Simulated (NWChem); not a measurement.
Molecule: Al2H6O6; SMILES of its parts [OH][Al]([OH])[OH].[OH][Al]([OH])[OH]

```xyz
14

Al     0.0922     1.4097     0.0144
Al    -0.0922    -1.4097    -0.0144
O      0.0465    -0.0200     1.2143
H     -0.4989    -0.0038     2.0128
O      1.6550     2.1060    -0.1430
H      1.7388     3.0637    -0.0636
O     -1.2520     2.4672     0.1894
H     -2.1318     2.2249    -0.1220
O     -0.0465     0.0200    -1.2143
H      0.4989     0.0038    -2.0128
O      1.2520    -2.4672    -0.1894
H      2.1318    -2.2249     0.1220
O     -1.6550    -2.1060     0.1430
H     -1.7388    -3.0637     0.0636
```
Atoms are numbered in this order, from 1.

Level: B3LYP/6-31G* (spherical d) (NWChem), optimised geometry, unscaled harmonic frequencies. 

| frequency (cm⁻¹) | IR intensity (km/mol) |
|---|---|
| 58 | 3.7 |
| 87 | 17.2 |
| 114 | 0.0 |
| 139 | 0.0 |
| 170 | 213.1 |
| 188 | 0.0 |
| 199 | 30.8 |
| 204 | 0.0 |
| 231 | 181.9 |
| 245 | 51.2 |
| 259 | 0.0 |
| 273 | 0.0 |
| 284 | 114.1 |
| 355 | 0.0 |
| 425 | 340.2 |
| 466 | 0.0 |
| 507 | 0.0 |
| 566 | 42.6 |
| 622 | 181.5 |
| 639 | 0.0 |
| 658 | 311.9 |
| 661 | 0.0 |
| 694 | 0.0 |
| 698 | 394.9 |
| 784 | 146.4 |
| 832 | 0.0 |
| 873 | 0.0 |
| 917 | 436.7 |
| 921 | 445.3 |
| 930 | 0.0 |
| 3821 | 0.0 |
| 3823 | 234.7 |
| 3843 | 104.6 |
| 3843 | 0.0 |
| 3847 | 99.3 |
| 3847 | 0.0 |

| Property | Result |
|---|---|
| zero-point energy | 52.9 kcal/mol |
| thermal correction to the enthalpy at 298.15 K (with zero-point energy) | 61.6 kcal/mol |
| heat capacity Cv | 45.2 cal/(mol K) |
| entropy at 298.15 K and 1 atm (symmetry number 1) | 109.1 cal/(mol K) |
| dipole moment | 0.00 D |

Rigid rotor and harmonic oscillator; modes under 100 cm⁻¹ make the entropy uncertain.
